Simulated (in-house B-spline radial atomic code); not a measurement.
**Response and correlation of the plutonium ion Pu¹⁶⁺**

Closed shell [Xe] 4f14 5d10. Computed with a B-spline radial code for spherical atoms: Dirac-Hartree-Fock, relativistic RPA (time-dependent Dirac-Hartree-Fock) for the response and second-order many-body perturbation theory for correlation, no-pair Dirac-Coulomb Hamiltonian, finite nucleus.

```csv
"multipole (bohr³, bohr⁵, bohr⁷)",uncoupled,coupled RPA
dipole,0.62275,0.50789
quadrupole,0.34413,?
octupole,0.35887,0.39694
```

(1) What is the coupled quadrupole polarisability?

(2) Which subshells carry the dipole polarisability?

(3) What does the dipole shielding factor come to?

Dipole polarisability at imaginary frequency:

| u (Eh) | α(iu) (bohr³) |
| --- | --- |
| 0 | 0.5079 |
| 1.4 | 0.4782 |
| 3.5 | 0.3687 |
| 7.01 | 0.2115 |
| 10.5 | 0.1315 |
| 14 | 0.09026 |
| 21 | 0.052 |
| 28 | 0.03481 |
| 35 | 0.02529 |
| 49.1 | 0.01527 |
| 70.1 | 0.008721 |
| 105 | 0.004461 |
| 140 | 0.002718 |
| 210 | 0.001324 |
| 350 | 0.0005186 |
| 701 | 0.0001383 |

(4) What dispersion coefficients follow for two such ions (the dispersion part alone)?

Second-order correlation energy by the highest angular momentum of the excited pair (hartree): s -0.04032, p -0.3011, d -0.7811, f -1.715, g -1.57, h -0.5721, i -0.2655, k -0.1341.

(5) What is the second-order correlation energy at the partial-wave limit?

Results:

(1) 0.36424 atomic units, +6 % against the uncoupled value.

(2) 5d5/2 57.9 %, 5d3/2 36.0 %, 5p3/2 3.2 %.

(3) The dipole shielding factor is 0.831, against the exact N/Z = 78/94 = 0.830 of the non-relativistic theorem.

(4) C6 = (3/π)∫α(iu)²du = 1.167 hartree·bohr⁶ and C8 = 4.468 hartree·bohr⁸.

(5) The listed waves sum to -5.379 hartree; extrapolating the increments as (l + 1/2)⁻⁴ gives -5.653 hartree, -1.97 eV per electron.

The calculation behind this took 36 s of wall time on one thread (processor not recorded).
